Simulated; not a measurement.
Compare A (`BOC(=C)[SiH3]`) with its isomer B (`B/C=C/O[SiH3]`).

Calculated with an electronic-structure code (gas phase, PBE0-D4/def2-TZVP geometries, no zero-point term in ΔE). CBS: MP2 limit from def2 TZ/QZ plus the TZ coupled-cluster correction, frozen cores. Functionals use def2-TZVPP. B3LYP here is the variant with VWN-RPA as its local correlation; programs differ in this. Each species was taken in one conformer, which may not be the lowest.

A:

Z-matrix (Å, degrees):
```
Si
C 1 1.885
H 1 1.485 2 111.7
H 1 1.484 2 105.3 3 -118.8
H 1 1.485 2 111.7 3 122.4
O 2 1.380 1 121.6 3 -61.0
C 2 1.329 1 121.2 3 119.0
B 6 1.347 2 123.5 1 -0.2
H 7 1.085 2 121.1 1 -180.0
H 7 1.081 2 120.5 1 0.0
H 8 1.193 6 116.8 2 180.0
H 8 1.201 6 120.4 2 -0.0
```

B:

Z-matrix (Å, degrees):
```
Si
O 1 1.669
H 1 1.484 2 109.6
H 1 1.477 2 105.3 3 119.9
H 1 1.484 2 109.6 3 -120.2
C 2 1.335 1 125.0 3 60.5
C 6 1.345 2 123.7 1 -180.0
H 6 1.092 2 116.1 1 0.0
B 7 1.513 6 118.4 2 -180.0
H 7 1.087 6 117.2 2 0.0
H 9 1.197 7 122.0 6 180.0
H 9 1.201 7 119.0 6 -0.0
```

Problem. Which isomer does CCSD(T)/CBS put lower? Give the gap. (Estimate.)

Solution. Computed: A, by 3.5 kJ/mol.

Problem. Give E(B) − E(A) in kJ/mol with B2PLYP, ωB97M-V, PBE-D4, CCSD(T)/def2-TZVPP, r2SCAN-D4, B3LYP, CCSD/def2-TZVPP. (Estimate.)

Solution. The calculation gave: B2PLYP -4.9, ωB97M-V 2.7, PBE-D4 4.8, CCSD(T)/def2-TZVPP 3.5, r2SCAN-D4 -3.4, B3LYP -6.2, CCSD/def2-TZVPP 1.0. The order is the other way round with B2PLYP, r2SCAN-D4, B3LYP.

Largest T1 diagnostic: 0.014.

The D4 term adds +5.0 kJ/mol with B3LYP and +2.6 kJ/mol with PBE0; it sums over pairs of atoms, weighted by their polarisabilities, and B3LYP, whose exchange is more repulsive, gets the larger term. In def2-TZVPP, CCSD(T) changes the Hartree–Fock value by +21.9 kJ/mol (the triples alone add +2.5 kJ/mol) and MP2 changes it by +16.1 kJ/mol.

Wall times of runs on species here (12 atoms): PBE-D4/def2-TZVPP single point (2 runs), 2.3 to 2.5 s each; PBE0-D4/def2-TZVPP single point (2 runs), 2.8 to 2.9 s each; r2SCAN-D4/def2-TZVPP single point (2 runs), 4 to 4.9 s each; wB97M-V/def2-TZVPP single point (2 runs), 9 to 12 s each; PBE0-D4/def2-TZVP relaxation (2 runs), 23 to 26 s each; CCSD(T)/def2-TZVPP single point (2 runs), 2 to 2.7 min each. They ran on 4 threads of AMD EPYC 7B13 or Arm Neoverse V1. The hosts were shared with other jobs. The program was a development build.
